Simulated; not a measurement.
Species: neutral barium. Configuration: [Xe] 6s2. Method: scalar-relativistic Kohn-Sham, BLYP, spin-polarised, spherical densities, point nucleus; computed with a radial shooting solver on a logarithmic mesh with Libxc functionals.

Radial electron density D(r) = 4 pi r^2 rho(r):

| r (bohr) | D(r) (e/bohr) |
|---|---|
| 0.004931 | 28.58 |
| 0.006736 | 41.26 |
| 0.00913 | 55.04 |
| 0.01247 | 67.37 |
| 0.01704 | 73.26 |
| 0.02328 | 70.45 |
| 0.03155 | 64.69 |
| 0.0431 | 68.13 |
| 0.05888 | 85.13 |
| 0.08044 | 95.79 |
| 0.109 | 82.34 |
| 0.1489 | 69.29 |
| 0.2035 | 80.08 |
| 0.278 | 70.96 |
| 0.3767 | 36.57 |
| 0.5147 | 29.67 |
| 0.7031 | 31.41 |
| 0.9529 | 17.01 |
| 1.302 | 8.412 |
| 1.779 | 5.898 |
| 2.43 | 2.646 |
| 3.293 | 0.9677 |
| 4.499 | 0.5650 |
| 6.146 | 0.2635 |
| 8.396 | 0.05561 |
| 11.38 | 0.004719 |
| 15.55 | 0.0001140 |

D(r) has 4 maxima, at r = 0.0179, 0.0792, 0.224, 0.629 bohr, and minima at 0.0345, 0.148, 0.460 bohr, inside which lie 1.96, 11.17, 28.92 electrons.

Cost: the run behind this needed 0.27 s of wall time on one thread (processor not recorded).
